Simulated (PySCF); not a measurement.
C3H7O (SMILES C[CH]CO), doublet, at a GFN2-xTB geometry. Base run: HF/STO-3G run with PySCF.

Geometry (Å):
```xyz
11

C     -1.8922    -0.2481     0.1360
C     -0.5424     0.3418     0.2441
C      0.6295    -0.2581    -0.4289
O      1.8654     0.2547     0.0156
H     -1.8403    -1.2795    -0.2068
H     -2.4100    -0.2177     1.0970
H     -2.5180     0.3106    -0.5705
H     -0.4257     1.3107     0.6992
H      0.6065    -1.3584    -0.3162
H      0.6208    -0.0564    -1.5139
H      1.8745     0.2395     0.9791
```
Charge 0, spin multiplicity 2.
Orbitals are unrestricted.
All else is at PySCF's defaults.
Base energy -190.06893 Eh.

The base run was repeated with changes; each row names its change, and settings that it needs were set with it.

```csv
change,ΔE vs base (kcal/mol),<S^2>,SCF cycles,dipole (D)
base,0.000,0.766,11,1.56
charge = 0; multiplicity = 6; reference = restricted open-shell,534.5,8.750,19,1.62
charge = -1; multiplicity = 1,153.5,0.000,9,-
charge = 0; multiplicity = 4,234.1,3.765,17,0.73
reference = restricted open-shell,2.79,0.750,9,1.56
charge = 2; multiplicity = 2,451.1,0.757,15,-
charge = 1; multiplicity = 3; reference = restricted open-shell,164.6,2.000,15,-
charge = 1; multiplicity = 3,160.0,2.026,15,-
charge = 0; multiplicity = 4; reference = restricted open-shell,237.2,3.750,16,0.87
charge = 1; multiplicity = 1,149.0,0.000,11,-
charge = 0; multiplicity = 6,532.1,8.761,17,1.63
```

Open shells are given as the SCF converged; they aren't shown to be the lowest states, and a large step between rows can be another state.

All states are at the same geometry, so the differences are vertical. Another spin state of an ion may lie lower. Anions depend strongly on diffuse functions, and one that lies above the neutral species isn't bound at this level. A row whose <S^2> is well above S(S+1) is a mixture of spin states.
